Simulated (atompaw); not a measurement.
Cutoff test, F, PAW (atompaw)

```json
{
 "Element": "fluorine (F)",
 "Generator": "atompaw 4.2.0.5",
 "Type": "PAW",
 "Functional": "PBE",
 "Relativity": "non-relativistic",
 "Frozen core": "[He]",
 "Valence charge": "7",
 "Reference configuration": "2s2 2p5",
 "Partial waves": "2s (bound): rc 0.75 bohr; 2s channel at -1.85 Ry: rc 0.75 bohr; 2p (bound): rc 2.20 bohr; 2p channel at 1.45 Ry: rc 2.20 bohr; 3d channel at -0.15 Ry: rc 2.20 bohr; 3d channel at 1.4 Ry: rc 2.20 bohr",
 "Local potential": "ultrasoft scheme with l = 3 at 0.5 Ry, radius 1.80 bohr",
 "Core correction": "smooth core density matched at 1.65 bohr",
 "Augmentation charge": "besselshape compensation charge, radius 1.65 bohr; PAW radius 2.20 bohr; waves and projectors: custom rrkj vanderbiltortho"
}
```

The pseudo-atom Hamiltonian at the reference potential is diagonalised in spherical Bessel functions j_l(qr) that vanish at 20 bohr, with q² up to the cutoff. All-electron valence levels (Ry): 2s -2.1917, 2p -0.8174.

Q: How do the lowest levels (Ry) of each channel move with the cutoff, and are there ghosts?

A:

| cutoff (Ry) | s #1 | p #1 | d #1 | d #2 | f #1 | f #2 | Σ f·Δε (mRy) |
| --- | --- | --- | --- | --- | --- | --- | --- |
| 8 | -1.9947 | -0.7339 | 0.0804 | 0.1923 | 0.1210 | 0.2651 | 811.3 |
| 15 | -2.1645 | -0.8169 | 0.0804 | 0.1923 | 0.1210 | 0.2651 | 56.9 |
| 25 | -2.1827 | -0.8173 | 0.0804 | 0.1923 | 0.1210 | 0.2651 | 18.4 |
| 45 | -2.1878 | -0.8174 | 0.0804 | 0.1923 | 0.1210 | 0.2651 | 7.8 |
| 60 | -2.1908 | -0.8174 | 0.0804 | 0.1923 | 0.1210 | 0.2651 | 1.7 |
| 90 | -2.1913 | -0.8174 | 0.0804 | 0.1923 | 0.1210 | 0.2651 | 0.7 |
| 400 | -2.1917 | -0.8174 | 0.0804 | 0.1923 | 0.1210 | 0.2651 | 0.0 |

Result: no extra level below or beside the all-electron valence levels (s, p, d, f tested); 10 mRy is reached at 45 Ry and 1 mRy at 70 Ry.

Timing: the atompaw run behind this took 0.45 s of wall time on one thread (processor not recorded).
